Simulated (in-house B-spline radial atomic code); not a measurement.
What moves the levels of Fr+ ([Xe] 4f14 5d10 6s2 6p6)? Method: Dirac-Hartree-Fock, average of configuration, Fermi nucleus of rms radius 5.6951 fm. Calculated with a radial B-spline atomic code at the basis-set limit.

Baseline run (computed): total energy -24307.8168 hartree, 1s1/2 at -3742.619 hartree, 6p3/2 at -20.385 eV with <r> = 2.32 bohr.

Scaling the speed of light c (a factor of 100 is close to the non-relativistic limit):

| c/c0 | ΔE (hartree) | 6p3/2 level (eV) | 6p3/2 <r> (bohr) |
| --- | --- | --- | --- |
| 0.9 | -582.65 | -19.9832 | 2.329 |
| 0.98 | -96.631 | -20.3186 | 2.321 |
| 1.02 | 88.967 | -20.4466 | 2.319 |
| 3 | 1665.9 | -21.5056 | 2.307 |
| 100 | 1832.9 | -21.6127 | 2.307 |

Changing the nucleus:

```csv
nucleus,ΔE (eV)
Gaussian nucleus of rms radius 5.6951 fm,-2.53
uniform spherical nucleus of rms radius 5.6951 fm,0.539
Gaussian nucleus of rms radius 0.01 fm,-281
Fermi nucleus of rms radius 5.5812 fm,-8.54
Fermi nucleus of rms radius 5.809 fm,8.63
```

A larger nucleus binds the electrons less, roughly as the density at the nucleus times the change of the nuclear <r²>. At equal rms radius the shape enters only through higher moments. A radius of 0.01 fm is nearly a point.

Question: The nuclear charge is raised by 0.1. What does the Hellmann-Feynman theorem predict for the energy, and what is found?

Answer: dE/dZ ≈ -Σ<1/r>, which is -712.874 at the start and -714.247 at the end; their mean times 0.1 is -71.356 hartree, and the two runs differ by -71.347 hartree.

Cost: 12 timed runs behind this needed 1.3 to 3.6 s of wall time each (median 1.8 s), on one thread (processor not recorded).
